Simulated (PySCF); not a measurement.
Cl3Ti, charge +1, singlet, at a GFN2-xTB geometry of the parent state (such geometries of metal compounds can be far from the true shape) (a state made from the parent by changing its charge); PySCF with B3LYP/3-21G.

PySCF was given this input:
```python
from pyscf import gto, scf, dft

mol = gto.M(
    atom='''
Ti   -0.073133   -0.258946   -0.179570
Cl    2.026252   -0.119807   -0.401070
Cl   -0.745366   -0.825146    1.744841
Cl   -1.186243    1.280060   -1.111387
''',
    basis='3-21g',
    charge=1,
    spin=0,
    verbose=4,
)

mf = dft.RKS(mol)
mf.xc = 'b3lyp'
mf.kernel()
```

What the program printed (banner, timings and long lists left out):

```
PySCF version 2.14.0

[INPUT] verbose = 4
[INPUT] num. atoms = 4
[INPUT] num. electrons = 72
[INPUT] charge = 1
[INPUT] spin (= nelec alpha-beta = 2S) = 0
[INPUT] symmetry False subgroup None
[INPUT] Mole.unit = angstrom
[INPUT] Symbol           X                Y                Z      unit          X                Y                Z       unit  Magmom
[INPUT]  1 Ti    -0.073133000000  -0.258946000000  -0.179570000000 AA   -0.138201340668  -0.489337021052  -0.339338120188 Bohr   0.0
[INPUT]  2 Cl     2.026252000000  -0.119807000000  -0.401070000000 AA    3.829061339352  -0.226402417806  -0.757912456779 Bohr   0.0
[INPUT]  3 Cl    -0.745366000000  -0.825146000000   1.744841000000 AA   -1.408537602563  -1.559299952780   3.297271620912 Bohr   0.0
[INPUT]  4 Cl    -1.186243000000   1.280060000000  -1.111387000000 AA   -2.241674387182   2.418962823011  -2.100217048402 Bohr   0.0

nuclear repulsion = 408.960952683443
number of shells = 32
number of NR pGTOs = 135
number of NR cGTOs = 66
basis = 3-21g
ecp = {}

******** <class 'pyscf.dft.rks.RKS'> ********
method = RKS
initial guess = minao
damping factor = 0
level_shift factor = 0
DIIS = <class 'pyscf.scf.diis.CDIIS'>
diis_start_cycle = 1
diis_space = 8
diis_damp = 0
SCF conv_tol = 1e-09
SCF conv_tol_grad = None
SCF max_cycles = 50
direct_scf = True
direct_scf_tol = 1e-13
XC library pyscf.dft.libxc version 7.1.2
    S. Lehtola, C. Steigemann, M. J. T. Oliveira, and M. A. L. Marques,  SoftwareX 7, 1–5 (2018)
XC functionals = b3lyp
    P. J. Stephens, F. J. Devlin, C. F. Chabalowski, and M. J. Frisch,  J. Phys. Chem. 98, 11623 (1994)
radial grids:
    Treutler-Ahlrichs [JCP 102, 346 (1995); DOI:10.1063/1.469408] (M4) radial grids

becke partition: Becke, JCP 88, 2547 (1988); DOI:10.1063/1.454033
pruning grids: <function nwchem_prune>
grids dens level: 3
symmetrized grids: False
atomic radii adjust function: <function treutler_atomic_radii_adjust>
small_rho_cutoff = 0
Set gradient conv threshold to 3.16228e-05
Initial guess from minao.
tot grids = 77544
init E= -2218.37405780354
  HOMO = -0.397728549687698  LUMO = -0.171976975596854  gap/eV = 6.14301
cycle= 1 E= -2218.79768521179  delta_E= -0.424  |g|= 0.852  |ddm|= 2.33
  HOMO = -0.574047169781691  LUMO = -0.533316882724592  gap/eV = 1.10833
cycle= 2 E= -2202.05019718516  delta_E= 16.7  |g|= 8.01  |ddm|= 4.88
  HOMO = -0.559447595009525  LUMO = -0.542195840707715  gap/eV = 0.46944
cycle= 3 E= -2210.58173419733  delta_E= -8.53  |g|= 6.45  |ddm|= 1.82
  HOMO = -0.563616134963499  LUMO = -0.541597726103128  gap/eV = 0.59915
cycle= 4 E= -2209.79755040896  delta_E= 0.784  |g|= 6.73  |ddm|= 0.162
  HOMO = -0.555400617025444  LUMO = -0.536135686395451  gap/eV = 0.52423
cycle= 5 E= -2216.99969304879  delta_E= -7.2  |g|= 3.52  |ddm|= 2.61
  HOMO = -0.554442769675118  LUMO = -0.521819698812945  gap/eV = 0.88772
cycle= 6 E= -2217.47016559625  delta_E= -0.47  |g|= 3.07  |ddm|= 0.173
  HOMO = -0.559408375009464  LUMO = -0.455920615837839  gap/eV = 2.81605
cycle= 7 E= -2219.01058727247  delta_E= -1.54  |g|= 0.811  |ddm|= 0.97
  HOMO = -0.556207528729714  LUMO = -0.404403302600135  gap/eV = 4.13080
cycle= 8 E= -2219.16430663372  delta_E= -0.154  |g|= 0.043  |ddm|= 0.507
  HOMO = -0.557308627073715  LUMO = -0.407624715930295  gap/eV = 4.07311
cycle= 9 E= -2219.16474196297  delta_E= -0.000435  |g|= 0.0199  |ddm|= 0.0444
  HOMO = -0.557592903041771  LUMO = -0.408490770501543  gap/eV = 4.05728
cycle= 10 E= -2219.16487399184  delta_E= -0.000132  |g|= 0.00262  |ddm|= 0.0217
  HOMO = -0.557380558246526  LUMO = -0.408433890934712  gap/eV = 4.05305
cycle= 11 E= -2219.1648752592  delta_E= -1.27e-06  |g|= 0.00166  |ddm|= 0.00214
  HOMO = -0.557382805419778  LUMO = -0.408650140352905  gap/eV = 4.04722
cycle= 12 E= -2219.16487613961  delta_E= -8.8e-07  |g|= 9.47e-05  |ddm|= 0.00157
  HOMO = -0.557386033434001  LUMO = -0.408662527560373  gap/eV = 4.04697
cycle= 13 E= -2219.16487614355  delta_E= -3.94e-09  |g|= 6.9e-05  |ddm|= 0.00024
  HOMO = -0.557385081972211  LUMO = -0.408660418321488  gap/eV = 4.04700
cycle= 14 E= -2219.16487614461  delta_E= -1.06e-09  |g|= 5.11e-05  |ddm|= 0.000113
  HOMO = -0.557383629449482  LUMO = -0.408662688066186  gap/eV = 4.04690
cycle= 15 E= -2219.16487614536  delta_E= -7.54e-10  |g|= 1.01e-05  |ddm|= 4.16e-05
  HOMO = -0.557383538365336  LUMO = -0.408667370799537  gap/eV = 4.04677
Extra cycle  E= -2219.16487614466  delta_E= 6.99e-10  |g|= 5.05e-05  |ddm|= 4.23e-05
converged SCF energy = -2219.16487614466
```
